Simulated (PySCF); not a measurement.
Job file and geometry (Å, from GFN2-xTB) of an NMR shielding run on `CC(C)(C)[CH2][Ge@H]([NH2])[Cl]`, C₅H₁₄ClGeN, PySCF, GIAO PBE0/pcSseg-1 NMR shielding, non-relativistic, gas phase; density fitting, a coarse starting grid and PySCF grid level 2 are the driver's defaults:

```
$ OMP_NUM_THREADS=1 python probes_run.py task.json out

{"job": {"kind": "nmr", "xc": "PBE0", "basis": "pcSseg-1"}, "charge": 0, "multiplicity": 1}
C     -1.242572     0.151539     1.341987
C     -0.957881     0.014067    -0.152642
C     -1.998923     0.821784    -0.936945
C     -1.046979    -1.455212    -0.560061
C      0.430677     0.568934    -0.477106
Ge     2.021138    -0.384256     0.259418
N      3.313700     0.862993     0.549735
Cl     2.720829    -1.839205    -1.154457
H     -1.198791     1.195293     1.645267
H     -2.232481    -0.233605     1.576733
H     -0.509552    -0.406825     1.921640
H     -3.002234     0.466543    -0.712171
H     -1.834466     0.724012    -2.007881
H     -1.943952     1.876417    -0.674835
H     -0.339838    -2.052214     0.015980
H     -0.812766    -1.572714    -1.615915
H     -2.047712    -1.843084    -0.382072
H      0.565025     0.585873    -1.561801
H      0.500517     1.601152    -0.130150
H      1.920716    -1.121100     1.582542
H      3.471345     1.536760    -0.186708
H      4.213788     0.522234     0.857023
```

**Question.** What does the program print?

**Answer.** 
```
coarse grid: 79360 points
cycle   1  E = -2789.8605264126  dE = -6.794e-02  |g| = 1.056e+00  |ddm| = 4.083e+00
cycle   2  E = -2789.7815926455  dE =  7.893e-02  |g| = 1.213e+00  |ddm| = 1.463e+00
cycle   3  E = -2789.9940433080  dE = -2.125e-01  |g| = 1.218e-01  |ddm| = 9.304e-01
cycle   4  E = -2789.9965756355  dE = -2.532e-03  |g| = 5.795e-02  |ddm| = 1.454e-01
cycle   5  E = -2789.9972701830  dE = -6.945e-04  |g| = 8.729e-03  |ddm| = 4.968e-02
cycle   6  E = -2789.9972867070  dE = -1.652e-05  |g| = 2.898e-03  |ddm| = 1.159e-02
cycle   7  E = -2789.9972884181  dE = -1.711e-06  |g| = 7.160e-04  |ddm| = 2.699e-03
final grid: 167024 points
cycle   8  E = -2789.9972075132  dE = -1.552e-07  |g| = 8.426e-04  |ddm| = 4.116e-03
cycle   9  E = -2789.9972073832  dE =  1.300e-07  |g| = 1.130e-03  |ddm| = 1.855e-03
cycle  10  E = -2789.9972076841  dE = -3.009e-07  |g| = 9.938e-05  |ddm| = 1.064e-03
cycle  11  E = -2789.9972076863  dE = -2.169e-09  |g| = 1.834e-05  |ddm| = 9.725e-05
cycle  12  E = -2789.9972076864  dE = -6.639e-11  |g| = 6.194e-06  |ddm| = 1.887e-05
converged SCF energy = -2789.9972076864

GIAO shielding tensors (ppm)
atom      isotropic    diamagn.    paramagn.     s11        s22        s33       span
  0 C      154.611     249.119     -94.508    137.522    141.672    184.639     47.117
  1 C      154.887     243.142     -88.255    151.072    153.561    160.029      8.957
  2 C      150.949     247.344     -96.395    130.768    135.534    186.545     55.777
  3 C      153.053     249.256     -96.203    137.446    141.749    179.965     42.519
  4 C      142.692     253.879    -111.188    120.575    137.654    169.846     49.271
  5 Ge    1293.361    2756.539   -1463.178   1187.218   1332.053   1360.812    173.594
  6 N      231.836     315.611     -83.775    210.673    232.984    251.850     41.177
  7 Cl     900.180    1149.238    -249.058    791.127    909.541    999.872    208.745
  8 H       30.749      32.050      -1.302     27.346     28.059     36.841      9.495
  9 H       30.693      31.815      -1.122     26.845     27.847     37.386     10.541
 10 H       30.408      32.234      -1.826     25.306     30.959     34.959      9.653
 11 H       30.627      30.897      -0.271     26.657     27.754     37.469     10.812
 12 H       30.658      31.056      -0.397     26.768     28.540     36.667      9.900
 13 H       30.640      31.018      -0.378     26.948     28.179     36.794      9.846
 14 H       30.580      32.129      -1.549     25.764     31.323     34.653      8.889
 15 H       30.469      32.064      -1.595     26.486     29.370     35.552      9.066
 16 H       30.622      31.756      -1.134     26.521     28.170     37.174     10.653
 17 H       30.208      33.691      -3.483     25.260     31.831     33.533      8.272
 18 H       30.270      34.283      -4.014     24.679     31.759     34.372      9.693
 19 H       25.784      29.091      -3.307     19.880     20.865     36.606     16.726
 20 H       30.928      30.828       0.101     23.504     27.663     41.617     18.113
 21 H       30.935      28.014       2.921     23.073     26.384     43.349     20.275
```

Relativistic effects, spin–orbit coupling among them, are left out; they matter for Ge and for the light atoms bonded to it.

Size and cost of the density-fitted run: 237 basis functions, 66 s wall time on 1 thread of an Arm Neoverse V1, shared host; peak memory 1.1 GiB.
